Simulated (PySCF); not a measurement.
Species: C6H6FN (charge +1 and doublet state).
Cartesian coordinates in Å at the GFN2-xTB level; atoms count from 1:
```
atom  x, y, z in Å
N1     2.2567   -0.0788   -0.1672
C2     0.9352   -0.0332   -0.0705
C3     0.2518    1.2214   -0.0822
C4    -1.1098    1.2678    0.0189
C5    -1.8289    0.0642    0.1356
F6    -3.1353    0.1100    0.2344
C7    -1.1864   -1.1874    0.1478
C8     0.1751   -1.2371    0.0464
H9     2.8045    0.7680   -0.2506
H10    2.7521   -0.9611   -0.1631
H11    0.8245    2.1323   -0.1723
H12   -1.6485    2.2033    0.0113
H13   -1.7816   -2.0835    0.2371
H14    0.6898   -2.1864    0.0522
```

The hyperfine couplings belong to this conformer and change with its torsions.

The species is `[NH2+]C1=CC=C(F)C=C1` [radical] (charge +1).

Method used: PySCF, UKS B3LYP, pcH-1 on C F H N, non-relativistic, mean-field spin-orbit, GIAO. Isolated species at its GFN2-xTB geometry, gas phase. A GFN2-xTB geometry isn't a minimum of the functional, and hyperfine couplings can be far from their values at a DFT geometry, by a factor of two or more for some ions and for spin on atoms past the first row. The SCF solution wasn't tested for stability.

(1) What is the g tensor, term by term?

(2) What are the electron Larmor frequencies g μB B/h along the three axes at 3350 mT?

(3) Average each term over the three axes. Which is largest in size?

(4) In a frozen sample, at which fields do the three g values resonate at 9.5, 34, 94 and 263 GHz (hyperfine left aside), and which band first spreads them over more than twice a line width of 0.3 mT?

Results:

(1) 
```tsv
Δg (ppm)	1	2	3
relativistic mass correction	-208	-208	-208
gauge correction	2	55	37
orbital Zeeman/spin–orbit	-39	1406	2252
total	-245	1253	2080
```

So g = 2.00207, 2.00357, 2.00440 and g_iso = 2.00335; the tensor is rhombic: the two nearest values differ by 36 % of g3 − g1. Axes: g1 is normal to the molecular plane and g2 points within 1° of the C5–F6 bond.

(2) 93.8721, 93.9423, 93.9811 GHz for g1, g2 and g3, a range of 109.0 MHz.

(3) The orbital-Zeeman/spin–orbit term 1206, the mass correction -208 and the gauge correction 31 ppm, for a total of 1029 ppm. The orbital-Zeeman/spin–orbit term is the largest in size. The mass correction is the same along every axis, so the anisotropy comes from the other two: their spans along these axes are 52 (gauge) and 2291 ppm (orbital Zeeman/spin–orbit).

(4) 
| band | GHz | B(g3) mT | B(g2) mT | B(g1) mT | spread mT |
| --- | --- | --- | --- | --- | --- |
| X | 9.5 | 338.63 | 338.77 | 339.03 | 0.39 |
| Q | 34.0 | 1211.95 | 1212.45 | 1213.35 | 1.41 |
| W | 94.0 | 3350.67 | 3352.06 | 3354.56 | 3.89 |
| J | 263.0 | 9374.75 | 9378.63 | 9385.64 | 10.89 |

The spread grows in proportion to the frequency. Q band is the first where it exceeds 0.6 mT.

Largest spin populations (Mulliken): N1 (+0.34), C5 (+0.33), C3 (+0.17) and C8 (+0.17). Four atoms exceed +0.15.

The HOMO–LUMO gaps are 5.65 eV among the α and 3.33 eV among the β orbitals.

Timing: the PySCF run behind this (14 atoms in its input) needed 55 s of wall time on one thread of Arm Neoverse V1, with a peak memory of 0.96 GiB. The host was shared with other jobs, which can slow a run.
